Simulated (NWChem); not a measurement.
Molecule: BH₂OClF₂; SMILES of its parts FB(Cl)F.O

```xyz
7

B      0.2675     0.2292     0.0037
F      0.7250     0.7537     1.1623
F      0.7649     0.7585    -1.1357
Cl    -0.0625    -1.5450    -0.0030
O     -1.3725     0.9867    -0.0278
H     -1.3480     1.6137    -0.7741
H     -1.4285     1.5206     0.7860
```
Atoms are numbered in this order, from 1.

Computed with NWChem. Pople sets run with spherical d functions. Geometry: optimised at B3LYP/6-31G* (spherical d). Atomic charges in e: unrestrained fits to the electrostatic potential beside Mulliken populations; buried atoms are poorly determined by the fit.

Question: What does the run give for Hartree-Fock/6-31G*? Quantities: ESP B1; Mulliken B1; ESP F2; Mulliken F2; ESP F3; Mulliken F3; ESP Cl4; Mulliken Cl4; ESP O5; Mulliken O5; relative RMS misfit of the potential (%).

Answer: 
```json
{
 "ESP B1": "0.91",
 "Mulliken B1": "1.04",
 "ESP F2": "-0.39",
 "Mulliken F2": "-0.43",
 "ESP F3": "-0.39",
 "Mulliken F3": "-0.43",
 "ESP Cl4": "-0.34",
 "Mulliken Cl4": "-0.31",
 "ESP O5": "-0.71",
 "Mulliken O5": "-0.89",
 "relative RMS misfit of the potential (%)": "13"
}
```
